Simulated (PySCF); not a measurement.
Job file and geometry (Å, from GFN2-xTB) of an NMR shielding run on SMILES [SiH3]NC[SiH2][SiH3], CH$_{11}$NSi$_{3}$, PySCF, GIAO PBE0/pcSseg-1 NMR shielding, non-relativistic, gas phase; density fitting, a coarse starting grid and PySCF grid level 2 are the driver's defaults:

```
$ OMP_NUM_THREADS=1 python probes_run.py task.json out

{"job": {"kind": "nmr", "xc": "PBE0", "basis": "pcSseg-1"}, "charge": 0, "multiplicity": 1}
Si    -2.567674    -0.208924     0.200898
N     -1.044639     0.583574     0.209906
C     -0.211339     0.755769    -0.965852
Si     1.630356     0.714915    -0.451893
Si     2.058245    -1.220312     0.732675
H     -2.326700    -1.498460    -0.448292
H     -2.913093    -0.323546     1.615730
H     -3.651124     0.479329    -0.522165
H     -0.907413     1.335456     0.868000
H     -0.464534     1.680426    -1.501138
H     -0.433472    -0.063956    -1.650738
H      2.420546     0.889046    -1.680561
H      1.861706     1.943671     0.329559
H      3.433884    -1.231454     1.245394
H      1.183781    -1.395101     1.894520
H      1.923870    -2.431490    -0.085002
```

Question: Write the output of this run.

Answer: 
```
coarse grid: 13840 points
cycle   1  E = -967.3537752258  dE =  3.242e-02  |g| = 3.671e-01  |ddm| = 3.449e+00
cycle   2  E = -967.3278698474  dE =  2.591e-02  |g| = 5.007e-01  |ddm| = 8.455e-01
cycle   3  E = -967.3843581068  dE = -5.649e-02  |g| = 5.189e-02  |ddm| = 5.617e-01
cycle   4  E = -967.3849298792  dE = -5.718e-04  |g| = 1.260e-02  |ddm| = 6.052e-02
cycle   5  E = -967.3849610744  dE = -3.120e-05  |g| = 5.810e-03  |ddm| = 1.651e-02
cycle   6  E = -967.3849692345  dE = -8.160e-06  |g| = 7.592e-04  |ddm| = 5.408e-03
final grid: 117072 points
cycle   7  E = -967.4099895702  dE = -1.557e-05  |g| = 6.044e-03  |ddm| = 1.855e-02
cycle   8  E = -967.4099813262  dE =  8.244e-06  |g| = 8.338e-03  |ddm| = 1.417e-02
cycle   9  E = -967.4099983100  dE = -1.698e-05  |g| = 6.318e-04  |ddm| = 8.386e-03
cycle  10  E = -967.4099983787  dE = -6.872e-08  |g| = 2.207e-04  |ddm| = 6.641e-04
cycle  11  E = -967.4099983889  dE = -1.016e-08  |g| = 3.612e-05  |ddm| = 1.806e-04
cycle  12  E = -967.4099983892  dE = -3.090e-10  |g| = 8.144e-06  |ddm| = 5.529e-05
converged SCF energy = -967.4099983892

GIAO shielding tensors (ppm)
atom      isotropic    diamagn.    paramagn.     s11        s22        s33       span
  0 Si     402.357     880.474    -478.117    354.224    374.593    478.255    124.031
  1 N      252.481     323.447     -70.966    216.860    248.306    292.279     75.419
  2 C      154.947     248.670     -93.723    130.367    144.447    190.028     59.661
  3 Si     422.102     880.504    -458.402    380.512    413.758    472.036     91.524
  4 Si     470.821     880.102    -409.281    462.374    470.320    479.769     17.394
  5 H       27.233      30.444      -3.210     23.312     26.826     31.562      8.250
  6 H       27.087      29.655      -2.568     23.357     25.460     32.444      9.088
  7 H       26.954      28.765      -1.811     23.140     24.733     32.988      9.848
  8 H       32.363      34.713      -2.350     23.233     31.942     41.915     18.683
  9 H       28.507      29.859      -1.352     22.724     27.676     35.123     12.399
 10 H       29.420      32.278      -2.858     25.409     29.271     33.578      8.169
 11 H       27.675      29.003      -1.328     24.050     25.344     33.632      9.582
 12 H       27.841      29.732      -1.892     24.347     26.198     32.977      8.631
 13 H       28.378      28.427      -0.049     24.964     25.692     34.478      9.515
 14 H       28.043      29.740      -1.697     24.285     27.162     32.682      8.397
 15 H       28.295      29.226      -0.931     24.946     26.096     33.844      8.898
```

Question: Turn these shieldings into chemical shifts. Shifts are taken against calculated references (same method and geometry level): ²⁹Si (σ = 349.16 ppm), ¹³C (σ = 186.93 ppm), ¹H (σ = 31.72 ppm) vs TMS; ¹⁵N (σ = 267.73 ppm) against NH3.

Answer: Averaging equivalent atoms: Si 0: -53.2; Si 3: -72.9; Si 4: -121.7; N 1: 15.2; C 2: 32.0; H 5/6/7: 4.63; H 11/12: 3.96; H 13/14/15: 3.48; H 9/10: 2.75; H 8: -0.65 ppm. Experimental scales use liquid or dissolved standards, which lie at an offset from isolated NH3 (liquid NH3: subtract about 20 ppm).

Size and cost of the density-fitted run: 161 basis functions, 37 s wall time on 1 thread of an Arm Neoverse N1, shared host; peak memory 0.74 GiB.
